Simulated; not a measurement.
Born–Oppenheimer molecular dynamics of C2H5NOSi (10 atoms, charge 0, multiplicity 1). It starts from a relaxed structure.

Theory: UKS B3LYP-D4/STO-3G.

- ensemble: NVE (velocity Verlet)
- time step: 1 fs
- steps asked: 367
- starting velocities drawn for: 100 K
- masses: H 10 u
- seed: 919581

Frames 2 fs apart, positions in Å, forces in eV/Å.

Velocities at 190.0 fs (Å/ps):

```
N -0.21 0.57 -0.26
C -1.54 -1.38 0.51
C 0.70 1.02 2.72
O 2.03 1.15 -1.15
Si -0.33 -0.18 0.35
H -1.06 -0.29 0.18
H 2.23 1.81 -2.45
H -1.78 -5.29 -1.52
H -2.80 -2.16 1.03
H 2.38 4.23 0.10
```

```xyz
10
Properties=species:S:1:pos:R:3:forces:R:3 time_fs=190.0 energy_less_start_eV=0.044 T=57
N -1.961 -0.441 -0.234 0.91 -0.13 -0.02
C -0.673 -0.243 -0.035 -0.91 0.20 -0.06
C 0.160 0.902 0.663 0.14 -0.40 -0.29
O 1.527 0.529 0.149 -0.32 0.50 0.08
Si 0.947 -0.896 -0.678 -0.03 -0.23 -0.28
H -2.490 0.345 0.276 -0.06 0.14 0.20
H 0.131 0.869 1.770 -0.05 -0.04 0.27
H -0.177 1.913 0.350 0.16 0.23 -0.10
H 1.474 -2.101 -0.102 0.11 -0.40 0.16
H 1.145 -0.967 -2.116 0.04 0.14 0.05
10
Properties=species:S:1:pos:R:3:forces:R:3 time_fs=192.0 energy_less_start_eV=0.047 T=54
N -1.960 -0.440 -0.235 0.58 -0.13 -0.03
C -0.678 -0.245 -0.034 -0.42 0.32 0.05
C 0.162 0.903 0.667 0.18 -0.71 -0.71
O 1.531 0.532 0.147 -0.47 0.42 0.10
Si 0.947 -0.897 -0.677 -0.01 -0.18 -0.23
H -2.492 0.344 0.277 -0.04 0.09 0.17
H 0.136 0.872 1.766 -0.06 -0.05 0.60
H -0.181 1.903 0.347 0.12 0.47 -0.13
H 1.468 -2.106 -0.100 0.10 -0.34 0.12
H 1.150 -0.958 -2.116 0.03 0.11 0.06
10
Properties=species:S:1:pos:R:3:forces:R:3 time_fs=194.0 energy_less_start_eV=0.051 T=51
N -1.958 -0.440 -0.236 0.03 -0.08 -0.02
C -0.684 -0.247 -0.032 0.28 0.39 0.13
C 0.164 0.902 0.670 0.14 -0.81 -0.92
O 1.534 0.536 0.145 -0.57 0.29 0.08
Si 0.946 -0.898 -0.677 0.00 -0.15 -0.14
H -2.494 0.344 0.278 0.00 -0.01 0.10
H 0.140 0.876 1.764 -0.06 -0.06 0.78
H -0.184 1.894 0.343 0.10 0.60 -0.14
H 1.463 -2.113 -0.097 0.07 -0.25 0.07
H 1.155 -0.949 -2.116 0.03 0.08 0.07
10
Properties=species:S:1:pos:R:3:forces:R:3 time_fs=196.0 energy_less_start_eV=0.051 T=51
N -1.956 -0.439 -0.236 -0.48 -0.02 0.00
C -0.688 -0.247 -0.031 0.90 0.39 0.15
C 0.167 0.899 0.669 0.02 -0.66 -0.84
O 1.535 0.541 0.143 -0.62 0.11 0.02
Si 0.945 -0.898 -0.677 0.02 -0.14 -0.05
H -2.497 0.344 0.280 0.05 -0.11 0.03
H 0.144 0.879 1.765 -0.07 -0.07 0.73
H -0.186 1.888 0.339 0.11 0.60 -0.12
H 1.459 -2.120 -0.094 0.04 -0.13 0.01
H 1.160 -0.940 -2.115 0.03 0.05 0.06
10
Properties=species:S:1:pos:R:3:forces:R:3 time_fs=198.0 energy_less_start_eV=0.048 T=54
N -1.955 -0.439 -0.237 -0.71 0.04 0.04
C -0.690 -0.246 -0.029 1.16 0.28 0.10
C 0.170 0.893 0.666 -0.14 -0.30 -0.49
O 1.534 0.546 0.142 -0.58 -0.09 -0.07
Si 0.945 -0.900 -0.677 0.08 -0.16 0.03
H -2.499 0.344 0.282 0.09 -0.17 -0.02
H 0.147 0.882 1.769 -0.07 -0.09 0.48
H -0.188 1.885 0.334 0.15 0.49 -0.07
H 1.454 -2.128 -0.091 0.01 -0.01 -0.06
H 1.165 -0.930 -2.114 0.02 0.01 0.05
10
Properties=species:S:1:pos:R:3:forces:R:3 time_fs=200.0 energy_less_start_eV=0.044 T=58
N -1.955 -0.439 -0.237 -0.52 0.08 0.09
C -0.689 -0.244 -0.027 0.92 0.09 -0.04
C 0.172 0.887 0.662 -0.30 0.18 0.01
O 1.533 0.550 0.140 -0.48 -0.28 -0.17
Si 0.944 -0.901 -0.677 0.17 -0.18 0.10
H -2.501 0.343 0.284 0.10 -0.17 -0.02
H 0.151 0.884 1.774 -0.08 -0.12 0.11
H -0.190 1.883 0.329 0.20 0.32 -0.01
H 1.449 -2.136 -0.088 -0.02 0.10 -0.11
H 1.171 -0.920 -2.112 0.02 -0.02 0.04
10
Properties=species:S:1:pos:R:3:forces:R:3 time_fs=202.0 energy_less_start_eV=0.047 T=55
N -1.958 -0.438 -0.238 -0.04 0.09 0.14
C -0.684 -0.241 -0.024 0.30 -0.15 -0.20
C 0.173 0.881 0.657 -0.41 0.66 0.50
O 1.530 0.554 0.137 -0.33 -0.43 -0.25
Si 0.944 -0.903 -0.677 0.26 -0.21 0.13
H -2.502 0.341 0.285 0.10 -0.12 0.01
H 0.154 0.886 1.780 -0.09 -0.14 -0.25
H -0.190 1.882 0.324 0.24 0.15 0.05
H 1.445 -2.143 -0.086 -0.04 0.19 -0.16
H 1.176 -0.911 -2.111 0.01 -0.05 0.03
10
Properties=species:S:1:pos:R:3:forces:R:3 time_fs=204.0 energy_less_start_eV=0.058 T=44
N -1.960 -0.437 -0.238 0.49 0.06 0.16
C -0.679 -0.240 -0.023 -0.39 -0.34 -0.33
C 0.173 0.877 0.654 -0.44 1.00 0.84
O 1.526 0.557 0.135 -0.18 -0.52 -0.29
Si 0.944 -0.905 -0.677 0.34 -0.22 0.15
H -2.503 0.339 0.287 0.08 -0.03 0.05
H 0.156 0.888 1.785 -0.10 -0.15 -0.52
H -0.190 1.882 0.319 0.25 0.03 0.11
H 1.440 -2.150 -0.084 -0.06 0.26 -0.20
H 1.181 -0.901 -2.110 0.01 -0.09 0.02
10
Properties=species:S:1:pos:R:3:forces:R:3 time_fs=206.0 energy_less_start_eV=0.066 T=37
N -1.961 -0.436 -0.237 0.82 0.00 0.15
C -0.675 -0.239 -0.022 -0.87 -0.43 -0.38
C 0.172 0.876 0.654 -0.39 1.09 0.93
O 1.522 0.559 0.131 -0.06 -0.54 -0.27
Si 0.944 -0.907 -0.676 0.36 -0.19 0.15
H -2.504 0.337 0.289 0.08 0.04 0.09
H 0.159 0.889 1.789 -0.12 -0.14 -0.63
H -0.189 1.883 0.314 0.23 0.00 0.16
H 1.435 -2.156 -0.083 -0.05 0.29 -0.22
H 1.187 -0.892 -2.108 0.00 -0.12 0.01
10
Properties=species:S:1:pos:R:3:forces:R:3 time_fs=208.0 energy_less_start_eV=0.061 T=41
N -1.960 -0.435 -0.236 0.82 -0.06 0.12
C -0.673 -0.239 -0.023 -0.95 -0.37 -0.31
C 0.169 0.879 0.657 -0.27 0.91 0.74
O 1.518 0.559 0.127 0.01 -0.49 -0.19
Si 0.945 -0.909 -0.675 0.31 -0.11 0.14
H -2.504 0.335 0.292 0.08 0.07 0.10
H 0.161 0.889 1.789 -0.14 -0.12 -0.58
H -0.187 1.883 0.311 0.19 0.05 0.19
H 1.430 -2.160 -0.083 -0.04 0.28 -0.22
H 1.192 -0.884 -2.106 0.00 -0.16 0.01
10
Properties=species:S:1:pos:R:3:forces:R:3 time_fs=210.0 energy_less_start_eV=0.050 T=52
N -1.956 -0.434 -0.235 0.47 -0.12 0.06
C -0.675 -0.241 -0.025 -0.62 -0.19 -0.15
C 0.166 0.884 0.662 -0.12 0.50 0.31
O 1.513 0.558 0.122 0.03 -0.39 -0.07
Si 0.947 -0.912 -0.674 0.19 0.00 0.13
H -2.504 0.333 0.294 0.11 0.05 0.08
H 0.162 0.889 1.788 -0.16 -0.08 -0.38
H -0.184 1.883 0.307 0.12 0.17 0.21
H 1.424 -2.164 -0.083 -0.01 0.24 -0.20
H 1.198 -0.876 -2.105 0.00 -0.19 0.01
10
Properties=species:S:1:pos:R:3:forces:R:3 time_fs=212.0 energy_less_start_eV=0.046 T=56
N -1.951 -0.433 -0.234 -0.12 -0.17 0.00
C -0.678 -0.244 -0.027 -0.01 0.05 0.06
C 0.162 0.891 0.668 0.04 -0.01 -0.23
O 1.509 0.557 0.117 0.02 -0.24 0.08
Si 0.948 -0.915 -0.673 0.03 0.13 0.10
H -2.504 0.331 0.297 0.15 -0.01 0.03
H 0.162 0.889 1.785 -0.17 -0.03 -0.09
H -0.181 1.884 0.305 0.04 0.33 0.21
H 1.419 -2.167 -0.085 0.03 0.18 -0.17
H 1.203 -0.869 -2.103 0.00 -0.22 0.02
```

Of the whole run (367 fs, mean temperature of the second half 51 K): The conserved energy stayed within 0.057 meV per atom of its start (net change 0.022 meV per atom), so the integration is sound. The temperature averaged 0.51 of the 100 K drawn at the start: a run that starts near a minimum puts about half its kinetic energy into the potential. A run of 0.37 ps of so small a system gives no equilibrium averages. Limits of this set-up: minimal basis.

The run took 15 min on 1 thread of Arm Neoverse V2 (shared host), peak memory 0.12 GiB.
